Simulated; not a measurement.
Isomers of C2H5AlO, relaxed with PBE0-D4/def2-TZVP; electronic energies, one conformer each and not always the lowest. Functionals use def2-TZVPP; CBS adds triple-zeta CCSD(T) − MP2 to the MP2 limit of def2-TZVPP and def2-QZVPP.

(1) Order them by energy at frozen-core CCSD(T)/CBS, lowest first. (An estimate is asked.)
A. `C=[C](O)[AlH2]`
B. `C[CH]1[O][AlH]1`
C. `[CH3][Al]1[CH2][O]1`
D. `C=C[O][AlH2]`
E. `[CH2]1O[CH2][AlH]1`
F. `[OH][Al]1[CH2][CH2]1`
G. `O/C=[CH]\[AlH2]`

(2) How do B3LYP, ωB97M-V, PBE0-D4, B3LYP-D4 place them (kcal/mol, against `C=C[O][AlH2]`)? (Estimate.)

Answers

(1) D (0.0 kcal/mol), F (5.1 kcal/mol), C (14.5 kcal/mol), B (23.7 kcal/mol), G (26.6 kcal/mol), A (32.5 kcal/mol), E (48.4 kcal/mol).

(2) The calculation gave: 
```json
{"isomer": "`[OH][Al]1[CH2][CH2]1`", "B3LYP": "9.7", "ωB97M-V": "5.5", "PBE0-D4": "4.0", "B3LYP-D4": "9.9"}
{"isomer": "`C[CH]1[O][AlH]1`", "B3LYP": "26.7", "ωB97M-V": "23.9", "PBE0-D4": "21.8", "B3LYP-D4": "26.5"}
{"isomer": "`[CH2]1O[CH2][AlH]1`", "B3LYP": "50.0", "ωB97M-V": "46.6", "PBE0-D4": "43.9", "B3LYP-D4": "49.7"}
{"isomer": "`O/C=[CH]\\[AlH2]`", "B3LYP": "27.3", "ωB97M-V": "25.7", "PBE0-D4": "23.7", "B3LYP-D4": "26.8"}
{"isomer": "`[CH3][Al]1[CH2][O]1`", "B3LYP": "16.7", "ωB97M-V": "14.1", "PBE0-D4": "12.4", "B3LYP-D4": "17.2"}
{"isomer": "`C=[C](O)[AlH2]`", "B3LYP": "33.6", "ωB97M-V": "32.2", "PBE0-D4": "30.9", "B3LYP-D4": "33.2"}
```

B3LYP here is the variant with VWN-RPA as its local correlation; programs differ in this.

Wall times of runs on species here (9 atoms): PBE0-D4/def2-TZVPP single point (7 runs), 1.3 to 3.2 s each; B97M-V/def2-TZVPP single point (7 runs), 3.9 to 12 s each; PBE0-D4/def2-TZVP relaxation (7 runs), 12 to 37 s each; PBE0-D4/def2-TZVP vibrational analysis (7 runs), 52 s to 2.1 min each. They ran on 2 threads of various AMD EPYC and Arm Neoverse processors. The hosts were shared, and the program was a development build.
